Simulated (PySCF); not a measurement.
Compound: 4-(methylthio)benzonitrile, C₈H₇NS.
Atom-mapped SMILES: `[CH3:1][S:2][c:3]1[cH:4][cH:5][c:6]([C:7]#[N:8])[cH:9][cH:10]1` (hydrogens: H11, H12, H13 on C1; H14 on C4; H15 on C5; H16 on C9; H17 on C10)

Geometry (PBE0-D3(BJ)/def2-SVP, Å), atoms numbered from 1 in this order:
```
atom  x, y, z in Å
C1     3.092    0.314   -0.268
S2     2.146   -1.162    0.126
C3     0.499   -0.574    0.249
C4     0.113    0.761    0.063
C5    -1.222    1.129    0.182
C6    -2.200    0.174    0.490
C7    -3.572    0.556    0.611
N8    -4.685    0.869    0.708
C9    -1.814   -1.165    0.678
C10   -0.484   -1.531    0.559
H11    3.029    1.065    0.532
H12    4.134   -0.020   -0.356
H13    2.782    0.753   -1.228
H14    0.850    1.527   -0.177
H15   -1.514    2.170    0.035
H16   -2.569   -1.915    0.918
H17   -0.194   -2.574    0.706
```

Computed, not measured: TDDFT PBE0/def2-SVPD, vertical, gas phase, core orbitals frozen in the response (PySCF 2.14.0, density-fitted response routines).

Computed states:

```csv
state,E (eV),f
S1,4.51,0.288
S2,4.61,0.175
S3,5.43,0.0000
S4,5.75,0.093
S5,5.98,0.0020
S6,6.23,0.0099
```

Broadening: Gaussians 0.5 eV wide at half height, area fixed by f = 4.319×10⁻⁹ ∫ε dν̃. The width is an assumption, not a result. The curve ends short of the highest state used, and states not computed would add to its high-energy end.

Q: Give the broadened spectrum and its maxima.

A: 
```csv
E (eV),ε (L mol⁻¹ cm⁻¹)
3.76,35
3.79,58
3.82,93
3.86,169
3.89,260
3.93,445
3.96,653
4.00,1055
4.03,1478
4.06,2031
4.10,3012
4.13,3957
4.17,5525
4.20,6940
4.23,8552
4.27,10968
4.30,12926
4.34,15622
4.37,17611
4.40,19481
4.44,21639
4.47,22902
4.51,23987
4.54,24293
4.58,23994
4.61,23257
4.64,22122
4.68,20099
4.71,18299
4.75,15684
4.78,13668
4.81,11690
4.85,9218
4.88,7547
4.92,5615
4.95,4402
4.98,3389
5.02,2328
5.05,1725
5.09,1139
5.12,835
5.15,626
5.19,471
5.22,430
5.26,464
5.29,550
5.33,742
5.36,945
5.39,1198
5.43,1610
5.46,1970
5.50,2504
5.53,2932
5.56,3366
5.60,3924
5.63,4303
```

Maxima: 273 nm (4.54 eV), ε about 24000, made up of S1 (63%) and S2 (37%) (ε in L mol⁻¹ cm⁻¹; maxima over ε = 5, shares over 10%). At its high-energy end, 5.63 eV, the curve is still rising (ε about 4300, from S4).

Q: What would ε be at 4.54 eV, the highest of these maxima, with half the width (0.25 eV)?

A: About 44700 L mol⁻¹ cm⁻¹ against 24300, a factor of about 1.8; a lone state at its own centre would give exactly 2.

Q: Coming from long wavelengths, where does ε first pass 100 L mol⁻¹ cm⁻¹?

A: At about 324 nm (3.83 eV), 0.68 eV below S1.

Q: On this curve, what absorbance would a 10⁻⁴ mol/L sample give at 248 nm over a 1 cm path?

A: 248 nm is 4.999 eV, where ε is about 2800 L mol⁻¹ cm⁻¹, so A = ε c l ≈ 0.28 (Beer–Lambert, with the gas-phase spectrum and the assumed width).

One conformer stands for the species.

Run time: the TDDFT PBE0/def2-SVPD run behind this (17 atoms in its input) took 96 s (wall time) on one thread (processor not recorded).
